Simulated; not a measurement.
All-electron atom: Cr4+ in [Ar] 3d1 4s1 (not the ground configuration). Method: scalar-relativistic Kohn-Sham, r2SCAN, spin-polarised, spherical densities, finite nucleus; open shells are filled with parallel spins first; meta-GGA in the generalised Kohn-Sham scheme; Fermi nuclear charge, rms radius 3.6452 fm; computed with a radial shooting solver on a logarithmic mesh with Libxc functionals.

Unscreened Slater integrals over Kohn-Sham orbitals (cm^-1). They are taken over the spin-up orbitals.

integral    value
F0(4s,4s)   91110
F0(4s,3d)  112780
G2(4s,3d)   12861
F0(4s,3p)  114050
G1(4s,3p)  9556.4
F0(4s,3s)  114640
G0(4s,3s)  6946.0
F0(3d,3d)  205440
F2(3d,3d)   99499
F4(3d,3d)   62862
F0(3d,3p)  211720
F2(3d,3p)  103370
G1(3d,3p)  126730
G3(3d,3p)   78437
F0(3d,3s)  215850
G2(3d,3s)   97982
F0(3p,3p)  220040
F2(3p,3p)  111410
F0(3p,3s)  224280
G1(3p,3s)  149590
F0(3s,3s)  228910

Derived for the open shells (J is the average intra-shell exchange parameter used in DFT+U). 3d: Racah B = F2/49 - 5 F4/441 = 1318 cm^-1, C = 35 F4/441 = 4989 cm^-1, C/B = 3.79, F4/F2 = 0.632, J = (F2 + F4)/14 = 11600 cm^-1.

Time and hardware: the calculation behind this took 0.1 s of wall time on one thread (processor not recorded).
